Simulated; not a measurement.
The numbers below are computed, except where a source is named.
Po16+, configuration [Xe] 4f14. Level of theory: scalar-relativistic Kohn-Sham, LDA (Slater exchange, VWN5 correlation), spin-polarised, spherical densities, finite nucleus; Fermi nuclear charge, rms radius 5.5628 fm (a radial shooting solver on a logarithmic mesh with Libxc functionals).

Radial electron density D(r) = 4 pi r^2 rho(r):

r (bohr)  D(r) (e/bohr)
0.001983          34.71
0.002582          47.58
0.003362          63.24
0.004413          81.31
0.005747          98.53
0.007483          112.0
0.009822          118.1
0.01279           115.0
0.01665           107.3
0.02186           105.7
0.02846           120.5
0.03706           146.6
0.04826           160.3
0.06335           144.2
0.08249           125.2
0.1074            137.6
0.141             150.1
0.1836            115.7
0.239             86.68
0.3138            99.89
0.4086            89.41
0.532             50.18
0.6927            26.92
0.9093            14.54
1.184             4.410
1.542            0.5084
2.024           0.01499

D(r) has 4 maxima, at r = 0.0101, 0.0479, 0.134, 0.340 bohr, and minima at 0.0199, 0.0852, 0.243 bohr, inside which lie 1.86, 10.91, 30.19 electrons.

The calculation behind this took 0.23 s (wall time) on one thread (processor not recorded).
